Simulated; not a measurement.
The gradient vanishes at this geometry of CH4AlO (charge +1) (point group C1).

```xyz
7

C     -0.4680    -0.7389     0.0274
O     -0.3999     0.8043    -0.1018
Al     1.2697     0.0795    -0.0030
H     -0.9537    -1.0200     0.9673
H     -0.9485    -1.1650    -0.8582
H     -1.2069     1.3510    -0.0254
H      2.7074     0.6891    -0.0061
```
Charge +1, spin multiplicity 1.

Minimum or saddle, according to PBE/def2-TZVP, restricted as run?

Minimum. Harmonic wavenumbers (cm⁻¹): 77, 392, 420, 474, 618, 685, 819, 989, 1081, 1156, 1404, 2010 (the lowest ones). Another start of this set ends 201.8 kJ/mol lower at this level (bonds 1 Al–C, 1 Al–O, 3 C–H, 1 H–O; Cs).
